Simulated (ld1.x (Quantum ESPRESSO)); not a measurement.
# Pseudopotential generation for Ca: ultrasoft, PBE, scalar-relativistic.

ld1.x (Quantum ESPRESSO) 7.5 was run on this input:

```
&input
   title='Ca', zed=20., rel=1, dft='PBE', iswitch=3,
   config='[Ar] 3d0 4s2 4p0',
   nld=3, rlderiv=2.35, eminld=-5.0, emaxld=5.0, deld=0.02
 /
 &inputp
   pseudotype=3, tm=.true., lloc=-2, rcloc=1.45,
   nlcc=.true., rcore=0.25,
   which_augfun='PSQ', rmatch_augfun=0.45,
   file_pseudopw='Ca.UPF', file_wfcaegen='ae.wfc', file_wfcncgen='nc.wfc', file_beta='beta', file_chi='chi', file_wfcusgen='us.wfc'
 /
6
3S  1  0   2.00   0.00  1.95  2.15  0.0
4S  2  0   2.00   0.00  1.95  2.15  0.0
3P  2  1   6.00   0.00  0.40  0.45  0.0
4P  3  1   0.00   0.00  0.40  0.45  0.0
3D  3  2   0.00   0.00  1.15  1.60  0.0
3D  3  2   0.00   5.10  1.15  1.60  0.0
 &test
   configts(1)='3s2 3p6 3d0 4s2 4p0'
 /
```

Command:

```bash
ld1.x < Ca.in > Ca.out
```

Resulting log (shortened: banner, matrices, multipoles, cross overlaps and the repeated all-electron block are left out):

```
[... start of the log left out ...]
     s(2P/2P) =  1.000000  <r> =   0.3278  <r2> =    0.1330  r(max) =   0.2477
     s(3S/3S) =  1.000000  <r> =   1.1560  <r2> =    1.5427  r(max) =   0.9918
     s(3P/3P) =  1.000000  <r> =   1.2711  <r2> =    1.9075  r(max) =   1.0427
     s(3D/3D) =  1.000000  <r> =   2.3741  <r2> =    7.9611  r(max) =   1.2735
     s(4S/4S) =  1.000000  <r> =   4.0202  <r2> =   18.5504  r(max) =   3.4187
     s(4P/4P) =  1.000000  <r> =   5.4077  <r2> =   34.0718  r(max) =   4.3897

     ------------------------ End of All-electron run ------------------------

     --------------------- Generating US pseudopotential ---------------------

      Generating local potential from pseudized AE potential:
      Matching radius rcloc =   1.4500
      Enforcing V''(0)=0 (lloc=-2)

      Local pseudo, rcloc= 1.461 Estimated cut-off energy=    14.52 Ry

      Computing core charge for nlcc:

       r > 0.25 : true rho core
       r < 0.25 : rho core = a sin(br)/r    a=  99.58  b=   7.90

      Integrated core pseudo-charge :   8.12
      Wfc-us  3S rcutus= 2.126  Estimated cut-off energy=    12.26 Ry
      Wfc-us  4S rcutus= 2.126  Estimated cut-off energy=    25.34 Ry
      Wfc-us  3P rcutus= 0.451  Estimated cut-off energy=   669.19 Ry
      Wfc-us  4P rcutus= 0.451  Estimated cut-off energy=   690.00 Ry
      Wfc-us  3D rcutus= 1.615  Estimated cut-off energy=    43.01 Ry
      Wfc-us  3D rcutus= 1.615  Estimated cut-off energy=    82.71 Ry

 %%%%%%%%%%%%%%%%%%%%%%%%%%%%%%%%%%%%%%%%%%%%%%%%%%%%%%%%%%%%%%%%%%%%%%%%%%%%%%
     Error in routine find_q (1):
     problem finding q
 %%%%%%%%%%%%%%%%%%%%%%%%%%%%%%%%%%%%%%%%%%%%%%%%%%%%%%%%%%%%%%%%%%%%%%%%%%%%%%

     stopping ...
```

The run stopped because no Bessel wave vectors were found that match the logarithmic derivative at the chosen radius.

The run took about 0.1 s on one core of a shared server CPU.
